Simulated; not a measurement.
Input for the program:
Input:
```yaml
crystal:
  periodic: [false, false, false]
  atoms:
    - {symbol: I, position_ang: [2.04334000, -0.04186000, 0.02184000]}
    - {symbol: H, position_ang: [-0.78590000, 0.01610000, -0.00840000]}
basis:
  gaussian:
    orbitals: def2-SVP
hamiltonian:
  xc: hf
total_charge: -1
correlation: {active_space: {window: {electrons: 5, orbitals: 7}}}
magnetization: {spin_polarized: false, initial_magnetization: 1}
```

Question: What number of basis functions does CASSCF(5,7)/def2-SVP give?

Answer: 31

Question: Give the total energy at the level CASSCF(5,7)/def2-SVP.

Answer: -297.250804 Ha

A gas-phase anion may not be bound at this level; its values then depend on the basis.
